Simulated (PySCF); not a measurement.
C$_{5}$H$_{15}$SeSi$_{2}$, charge +1, singlet, at a GFN2-xTB geometry (a state made from the parent by changing its charge); HF/STO-3G run with PySCF.

This input is right and runs as meant.

PySCF was given this input:
```python
from pyscf import gto, scf

mol = gto.M(
    atom='''
C     3.63629044    0.60895657    0.75535384
Si    2.01947373    0.02387259   -0.01547822
C     2.23984704   -1.10440938   -1.51822069
Se    0.13599194    0.65166700    0.85398131
Si   -1.92275915   -0.34279573   -0.41222700
C    -1.78464750    0.51553423   -2.10163194
C    -1.54811273   -2.20576155   -0.37175647
C    -3.27290852    0.28444337    0.75797851
H     3.45231706    1.16010401    1.67493765
H     4.28852525   -0.23057797    0.98996723
H     4.17728799    1.26576157    0.07635533
H     1.34882471   -1.13708736   -2.13998063
H     3.06890730   -0.77209312   -2.14003650
H     2.46129837   -2.12213480   -1.20308861
H    -0.93064621    0.16988368   -2.67846420
H    -1.69373062    1.59287504   -1.98683539
H    -2.67414542    0.32569972   -2.69545412
H    -1.31388989   -2.53819601    0.63649348
H    -2.41426382   -2.76967874   -0.70589163
H    -0.71627181   -2.47878887   -1.01569838
H    -4.26368870    0.00721790    0.40788299
H    -3.14800329   -0.12607354    1.75783402
H    -3.24306317    1.36875500    0.84414770
''',
    basis='sto-3g',
    charge=1,
    verbose=4,
)

mf = scf.RHF(mol)
mf.kernel()
```

It converges to -3140.52103 Eh.

Edit:
```diff
-H     3.06890730   -0.77209312   -2.14003650
```

**Question.** What happens when this is run?

**Answer.** The line of atom 13 (H) was lost. The program stops before any SCF cycle: `RuntimeError: Electron number 105 and spin 0 are not consistent`.

Edit:
```diff
 mf = scf.RHF(mol)
+mf.max_cycles = 200
+mf.conv_tol = 1e-2
 mf.kernel()
```

**Question.** What happens when this is run?

**Answer.** mf.max_cycles is no attribute (max_cycle is), and conv_tol is loose. The run ends without an error and gives nearly the same energy, 48.4 µEh from the correct input's -3140.52103 Eh.

Edit:
```diff
-H    -0.93064621    0.16988368   -2.67846420
+H    -1.40034692    0.35999148   -2.36120646
```

**Question.** What does the program do after this edit?

**Answer.** Atom 15 was placed far too close to atom 6. The run ends without an error, but with the wrong result: -3139.41868 Eh against -3140.52103 Eh for the correct input (691.7 kcal/mol). Signs: nuclear repulsion 840.66 Eh in place of 836.21 Eh.

Edit:
```diff
     basis='sto-3g',
-    charge=1,
 )
```

**Question.** What happens when this is run?

**Answer.** The charge was left out. The program stops before any SCF cycle: `RuntimeError: Electron number 107 and spin 0 are not consistent`.
